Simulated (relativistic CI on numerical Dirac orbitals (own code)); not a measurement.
## Electric-dipole lines of Bk49+

Computed by Dirac-Coulomb-Breit CI, separate exchange-only KLI orbitals for each configuration, QED by a radiative potential, unscaled Slater integrals (own radial code, finite nucleus).

CI space (outside the closed core [Ar] 3d10): 4s2 4p6 4d10 4f2, 4s2 4p6 4d9 4f3, 4s2 4p5 4d10 4f3, 4s2 4p6 4d10 4f 5s, 4s2 4p6 4d10 4f 5p, 4s 4p6 4d10 4f3, 4s2 4p6 4d10 5s2, 4s2 4p6 4d9 4f2 5s, 4s2 4p6 4d10 4f 5d, 4s2 4p6 4d10 5s 5p, 4s2 4p6 4d10 5p2, 4s2 4p6 4d9 4f 5s2, 4s2 4p6 4d10 5s 5d, 4s2 4p6 4d10 4f 5f, 4s2 4p6 4d9 4f2 5p, 4p6 4d10 4f4. Levels of other configurations are missing.

| λ vac (nm) | Lower | Upper | A (s⁻¹) | gf | Branching (%) |
| --- | --- | --- | --- | --- | --- |
| 3.3086 | 4s2 4p6 4d10 4f2 3H_4 [1] | 4s2 4p6 4d9 4f3 3G°_3 [155] | 3.73e+11 | 4.29e-01 | 34.4 |
| 3.3394 | 4s2 4p6 4d10 4f2 3H_4 [1] | 4s2 4p6 4d9 4f3 3I°_5 [140] | 4.14e+11 | 7.61e-01 | 82.4 |
| 3.3466 | 4s2 4p6 4d10 4f2 3H_4 [1] | 4s2 4p6 4d9 4f3 3I°_5 [137] | 1.02e+12 | 1.89e+00 | 98.0 |
| 3.3537 | 4s2 4p6 4d10 4f2 3F_2 [2] | 4s2 4p6 4d9 4f3 3G°_3 [155] | 6.73e+11 | 7.94e-01 | 62.0 |
| 3.3574 | 4s2 4p6 4d10 4f2 3H_5 [4] | 4s2 4p6 4d9 4f3 3G°_4 [200] | 3.48e+11 | 5.30e-01 | 39.4 |
| 3.3658 | 4s2 4p6 4d10 4f2 3H_5 [4] | 4s2 4p6 4d9 4f3 3I°_6 [197] | 2.40e+11 | 5.31e-01 | 30.0 |
| 3.3758 | 4s2 4p6 4d10 4f2 3H_5 [4] | 4s2 4p6 4d9 4f3 3H°_5 [191] | 3.27e+11 | 6.15e-01 | 39.5 |
| 3.3790 | 4s2 4p6 4d10 4f2 3F_2 [2] | 4s2 4p6 4d9 4f3 3F°_2 [143] | 6.55e+11 | 5.61e-01 | 97.9 |
| 3.3846 | 4s2 4p6 4d10 4f2 3F_3 [6] | 4s2 4p6 4d9 4f3 3G°_4 [200] | 4.05e+11 | 6.26e-01 | 45.8 |
| 3.3924 | 4s2 4p6 4d10 4f2 3F_3 [6] | 4s2 4p6 4d9 4f3 3D°_3 [198] | 4.90e+11 | 5.92e-01 | 76.6 |
| 3.3999 | 4s2 4p6 4d10 4f2 1G_4 [5] | 4s2 4p6 4d9 4f3 3H°_5 [191] | 4.67e+11 | 8.91e-01 | 56.4 |
| 3.4106 | 4s2 4p6 4d10 4f2 1G_4 [5] | 4s2 4p6 4d9 4f3 3F°_4 [187] | 3.86e+11 | 6.06e-01 | 78.7 |
| 3.4184 | 4s2 4p6 4d10 4f2 3H_5 [4] | 4s2 4p6 4d9 4f3 1G°_4 [176] | 1.81e+11 | 2.86e-01 | 61.7 |
| 3.4201 | 4s2 4p6 4d10 4f2 1G_4 [5] | 4s2 4p6 4d9 4f3 3D°_3 [185] | 4.24e+11 | 5.20e-01 | 78.7 |
| 3.4213 | 4s2 4p6 4d10 4f2 3H_4 [1] | 4s2 4p6 4d9 4f3 3G°_3 [108] | 2.14e+11 | 2.63e-01 | 62.0 |
| 3.4332 | 4s2 4p6 4d10 4f2 3H_4 [1] | 4s2 4p6 4d9 4f3 5I°_4 [104] | 6.04e+11 | 9.60e-01 | 99.7 |
| 3.4381 | 4s2 4p6 4d10 4f2 3F_3 [6] | 4s2 4p6 4d9 4f3 5F°_2 [179] | 4.97e+11 | 4.40e-01 | 85.1 |
| 3.4396 | 4s2 4p6 4d10 4f2 3H_5 [4] | 4s2 4p6 4d9 4f3 3H°_6 [169] | 3.17e+11 | 7.31e-01 | 90.8 |
| 3.4483 | 4s2 4p6 4d10 4f2 1I_6 [7] | 4s2 4p6 4d9 4f3 3I°_6 [197] | 5.58e+11 | 1.29e+00 | 69.8 |
| 3.5010 | 4s2 4p6 4d10 4f2 3H_5 [4] | 4s2 4p6 4d9 4f3 3H°_6 [152] | 1.20e+11 | 2.88e-01 | 90.8 |

Terms are leading LS components. Brackets give the number of a level in order of energy, since labels repeat. The list gives strong lines, with weight on those to low levels, without lines whose two gauges differ by over a factor of 2.5, among the lowest 200 of 1766 levels, so that lines to higher ones, which can be the strongest, are missing. Levels whose partners in the same complex of configurations lie outside the list can be far off, and so can their lines. Rates are taken at the computed energies, electric ones in the length gauge.

At this charge energies of transitions that change n are usually good to better than 1 %, and those within a shell (Δn = 0) to a few per cent.

LS names give the leading component of a level, which can be under half, so a name can repeat, a term be missing and a line seem to break the LS rules.

Time and hardware: the run behind this needed 1.1 s (wall time) on one thread (processor not recorded).
